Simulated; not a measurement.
Values are calculated unless marked as measured or tabulated.
Species: Lu II. Configuration: [Xe] 4f14 6s2.

Level of theory: scalar-relativistic Kohn-Sham, exchange-only LDA, spin-unpolarised, spherical densities, finite nucleus; Fermi nuclear charge, rms radius 5.37 fm (a radial shooting solver on a logarithmic mesh with Libxc functionals).

Energy parts (eV):
total: -395795.85
kinetic: 432403.96
electron-nucleus: -975183.08
Hartree: 154704.13
exchange: -7720.86

Orbitals (lengths in bohr, moments of r in powers of bohr):
orbital  occ.  eigenvalue (eV)      <r^2>
1s          2        -63176.51  0.0005129
2s          2        -10761.62   0.007930
2p          6        -9474.296   0.006498
3s          2        -2443.784    0.05179
3p          6        -2057.317    0.05233
3d         10        -1591.769    0.04347
4s          2        -491.6226     0.2584
4p          6        -364.7086     0.2940
4d         10        -198.9782     0.3488
5s          2         -68.6518      1.541
5p          6         -39.1756      2.195
4f         14         -17.1410     0.6944
6s          2         -10.2716      12.17
5d          0          -8.2512      6.978
6p          0          -5.8540      21.07
7s          0          -2.8224      70.81
5f          0          -0.9483      238.7

The highest occupied level is 6s at -10.272 eV. Summed over all electrons, <r^2> = 56.99 bohr^2, which gives a Langevin (diamagnetic) susceptibility term of -45.1 x 10^-6 cm^3/mol. The electron density at the nucleus is 1.172e+06 e/bohr^3 (large components only).

The calculation behind this took 3 s on one thread (processor not recorded).
